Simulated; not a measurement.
# Molecular dynamics of ClH₃Sn

Input file:

```yaml
crystal:
  periodic: [false, false, false]
  atoms:
    - { symbol: Sn, position_ang: [0.000383, 0.0, -0.049629] }
    - { symbol: Cl, position_ang: [0.000126, 0.0, 2.328044] }
    - { symbol: H, position_ang: [1.64443, 0.0, -0.535319] }
    - { symbol: H, position_ang: [-0.82157, 1.423724, -0.535648] }
    - { symbol: H, position_ang: [-0.82157, -1.423724, -0.535648] }
basis:
  gaussian: { orbitals: def2-SVP }
hamiltonian:
  xc: b3lyp
md:
  timestep: 2.5
  n_steps: 40
  ensemble: nvt_langevin
  temperature: 1000.0
  initial_velocities: maxwell_boltzmann
  seed: 653213
  friction: 0.01
```

Launched with:

```bash
$ dft run input.yaml --threads 1 --pin off --max-ram 2048MiB --backend cpu --events-out ev --progress --plain --runs-dir out
```

It starts from a relaxed structure.

Output, in part (one step line in 2, the closing report, with atoms numbered from 0):

```
md step     0: t =     0.00 fs  T =   800.0 K  F+E_penalty+E_count = -18401.82227238 eV  E_kin = 0.517040 eV  (23 SCF iters)
md step     2: t =     5.00 fs  T =   626.2 K  F+E_penalty+E_count = -18401.49764227 eV  E_kin = 0.404725 eV  (25 SCF iters)
md step     4: t =    10.00 fs  T =   518.7 K  F+E_penalty+E_count = -18401.52325200 eV  E_kin = 0.335204 eV  (25 SCF iters)
md step     6: t =    15.00 fs  T =   404.9 K  F+E_penalty+E_count = -18401.34575842 eV  E_kin = 0.261692 eV  (24 SCF iters)
md step     8: t =    20.00 fs  T =   548.5 K  F+E_penalty+E_count = -18401.47694052 eV  E_kin = 0.354504 eV  (25 SCF iters)
md step    10: t =    25.00 fs  T =   501.9 K  F+E_penalty+E_count = -18401.43505201 eV  E_kin = 0.324348 eV  (25 SCF iters)
md step    12: t =    30.00 fs  T =   463.0 K  F+E_penalty+E_count = -18401.44880124 eV  E_kin = 0.299258 eV  (25 SCF iters)
md step    14: t =    35.00 fs  T =   453.8 K  F+E_penalty+E_count = -18401.55002504 eV  E_kin = 0.293306 eV  (25 SCF iters)
md step    16: t =    40.00 fs  T =   348.5 K  F+E_penalty+E_count = -18401.46018570 eV  E_kin = 0.225219 eV  (24 SCF iters)
md step    18: t =    45.00 fs  T =   674.9 K  F+E_penalty+E_count = -18401.70150548 eV  E_kin = 0.436173 eV  (22 SCF iters)
md step    20: t =    50.00 fs  T =   843.5 K  F+E_penalty+E_count = -18401.62500255 eV  E_kin = 0.545127 eV  (25 SCF iters)
md step    22: t =    55.00 fs  T =   611.2 K  F+E_penalty+E_count = -18401.64713224 eV  E_kin = 0.395003 eV  (25 SCF iters)
md step    24: t =    60.00 fs  T =   409.7 K  F+E_penalty+E_count = -18401.60603127 eV  E_kin = 0.264777 eV  (25 SCF iters)
md step    26: t =    65.00 fs  T =   290.1 K  F+E_penalty+E_count = -18401.55990395 eV  E_kin = 0.187509 eV  (26 SCF iters)
md step    28: t =    70.00 fs  T =   537.5 K  F+E_penalty+E_count = -18401.66544937 eV  E_kin = 0.347386 eV  (25 SCF iters)
md step    30: t =    75.00 fs  T =   413.9 K  F+E_penalty+E_count = -18401.53992027 eV  E_kin = 0.267481 eV  (25 SCF iters)
md step    32: t =    80.00 fs  T =   424.9 K  F+E_penalty+E_count = -18401.53085605 eV  E_kin = 0.274624 eV  (26 SCF iters)
md step    34: t =    85.00 fs  T =   543.6 K  F+E_penalty+E_count = -18401.56919348 eV  E_kin = 0.351344 eV  (26 SCF iters)
md step    36: t =    90.00 fs  T =   676.8 K  F+E_penalty+E_count = -18401.50508671 eV  E_kin = 0.437438 eV  (22 SCF iters)
md step    38: t =    95.00 fs  T =   994.9 K  F+E_penalty+E_count = -18401.69538444 eV  E_kin = 0.643029 eV  (24 SCF iters)
md step    40: t =   100.00 fs  T =   817.0 K  F+E_penalty+E_count = -18401.54197874 eV  E_kin = 0.528049 eV  (23 SCF iters)
Total energy: -18401.54221099 eV, -676.2442032405 hartree
Atom 0 at     0.122493    -0.019460    -0.239098 Å, force     1.410220    -1.558888    -0.222055 eV/Å
Atom 1 at     0.161238    -0.235971     2.129376 Å, force     0.221676     0.157797     0.093733 eV/Å
Atom 2 at     1.783818     0.194247    -1.002929 Å, force    -1.056024    -0.361323     0.661950 eV/Å
Atom 3 at    -0.611401     1.410831    -0.537477 Å, force    -0.845765     0.956434    -0.280723 eV/Å
Atom 4 at    -0.636611    -1.592453    -0.545405 Å, force     0.269893     0.805980    -0.252905 eV/Å
Dipole moment:    -0.081776     0.064611    -0.527781 e Å
```

All steps were run. The mean temperature of the second half is 41 % below the set value. A step of 2.5 fs is long for free X–H stretches (periods near 10 fs) and can bias their spread and the temperature. A run of 0.1 ps of so small a system gives no equilibrium averages.

The same pairs are bonded in the first frame and the last. Pairs count as bonded within 1.25 times the sum of covalent radii (0.12 Å more for H–H).

Last frame:

```xyz
5
Properties=species:S:1:pos:R:3
Sn 0.122 -0.019 -0.239
Cl 0.161 -0.236 2.129
H 1.784 0.194 -1.003
H -0.611 1.411 -0.537
H -0.637 -1.593 -0.545
```

Time of the run: 87 s on 1 thread of Arm Neoverse V1, with other jobs on the host, peak memory 0.11 GiB.
